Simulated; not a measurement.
A structure relaxed at r2SCAN-D4/def2-SVP, charge 0, singlet:

Cartesian coordinates in Å:
```
Si 1.485 1.941 -1.706
Si -1.706 0.933 -3.154
Si 1.525 -0.694 -4.520
Si 2.265 -1.726 -0.880
Si -0.927 -2.729 -2.329
C -1.478 2.501 -0.175
C 1.001 3.245 1.343
C 1.529 0.695 1.642
C -0.827 1.585 2.083
C -0.762 -0.136 0.117
C -0.370 -2.708 0.999
C -0.326 -0.772 2.614
C 2.061 -1.736 2.466
Si 0.532 1.298 -3.747
Si 0.216 3.355 -0.382
Si -2.539 2.586 -1.751
Si 1.117 0.198 -0.174
Si -1.711 -0.695 -1.468
Si 1.320 -2.405 -2.912
Si 1.534 -2.840 1.014
Si -1.173 -3.838 -0.304
C -1.423 1.198 0.696
C 0.685 1.926 2.078
C 1.194 -0.468 2.618
C -1.084 0.464 3.080
C -0.902 -1.254 1.249
H 2.950 2.257 -1.771
H -2.582 0.510 -4.294
H 2.978 -0.448 -4.800
H 0.877 -1.121 -5.804
H 3.737 -1.445 -0.937
H -1.795 -3.188 -3.461
H -2.009 3.233 0.471
H 2.093 3.406 1.298
H 0.594 4.084 1.939
H 2.602 0.946 1.743
H -1.370 2.489 2.417
H -0.630 -3.253 1.933
H -0.502 -1.591 3.337
H 3.129 -1.463 2.396
H 1.960 -2.341 3.386
H 0.660 2.376 -4.783
H 0.016 4.780 -0.796
H -2.501 3.999 -2.248
H -3.966 2.250 -1.427
H -3.144 -0.905 -1.047
H 1.947 -3.670 -3.420
H 1.939 -4.264 1.243
H -0.546 -5.193 -0.175
H -2.641 -3.981 -0.023
H -2.479 0.922 0.902
H 0.948 2.096 3.143
H 1.409 -0.068 3.631
H -0.748 0.762 4.089
H -2.165 0.248 3.145
H -1.996 -1.351 1.414
```

**Question.** Give its formula and point group.

**Answer.** C₁₃H₃₀Si₁₃. Point group Cs (tolerance 0.1 Å).

**Question.** Summarise the bond lengths by kind (pairs closer than 1.2 times the sum of covalent radii, bridged metal pairs left out).

**Answer.** 14 × C–C 1.52 to 1.60 Å; 14 × Si–Si 2.32 to 2.36 Å; 9 × C–Si 1.90 to 1.93 Å; 15 × C–H 1.10 to 1.11 Å; 15 × H–Si 1.50 to 1.51 Å.

Single mean-field runs in def2-SVP are fitted with def2-universal-jkfit.

Cost: the r2SCAN-D4/def2-SVP relaxation behind this (56 atoms in its input) took 1.7 min of wall time on one NVIDIA H100 GPU, with 2 threads of AMD EPYC 7R13. The command was `dft run in.yaml --threads 2 --pin off --events-out ev --progress --plain --max-ram 32768MiB --backend cuda --devices 0, --max-vram 18GiB`. The host and GPU were shared, so the time is rough. The program was a development build.
